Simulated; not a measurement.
Polarisabilities and homonuclear dispersion coefficients (atomic units). Level of theory: scalar-relativistic Kohn-Sham, exchange-only LDA, spin-unpolarised, spherical densities, finite nucleus; Fermi nuclear charge, rms radius of each element as measured or else 0.836 A^(1/3) + 0.57 fm (a radial shooting solver on a logarithmic mesh with Libxc functionals). Response by self-consistent Sternheimer equations with the Hartree and adiabatic exchange-only LDA kernel, the relativistic mass of each level held fixed and spin-orbit coupling left out. For heavy and open-shell atoms this level of theory can miss by tens of per cent. "Uncoupled" leaves out the induced potential. Quadrupole and octupole values are given only where no p, d or f shell is open.

Lu: configuration [Xe] 4f14 5d1 6s2; alpha1 (bohr^3) 205.7; alpha1, uncoupled 560.5; C6 1916; recommended alpha1 137 +/- 7
Eu+: configuration [Xe] 4f7 6s1; alpha1 (bohr^3) 75.37; alpha1, uncoupled 139.3; C6 660.5
Au3+: configuration [Xe] 4f14 5d8; alpha1 (bohr^3) 6.301; alpha1, uncoupled 10.04; C6 37.03
Mg3+: configuration [He] 2s2 2p5; alpha1 (bohr^3) 0.3659; alpha1, uncoupled 0.4337; C6 0.3420
K2+: configuration [Ne] 3s2 3p5; alpha1 (bohr^3) 4.083; alpha1, uncoupled 6.525; C6 14.09
Ac+: configuration [Rn] 7s2; alpha1 (bohr^3) 100.4; alpha1, uncoupled 182.1; alpha2 (bohr^5) 2731; alpha3 (bohr^7) 36370; C6 1434; C8 135900

Recommended values: Schwerdtfeger and Nagle, table of static dipole polarisabilities (2023 update), measured or computed.

Beside tabulated values, note that spin-unpolarised runs miss the spin-polarisation part of the exchange energy of open shells.

Run times: 6 timed runs behind this took 0.17 to 1.1 s of wall time each (median 0.86 s), on one thread (processor not recorded).
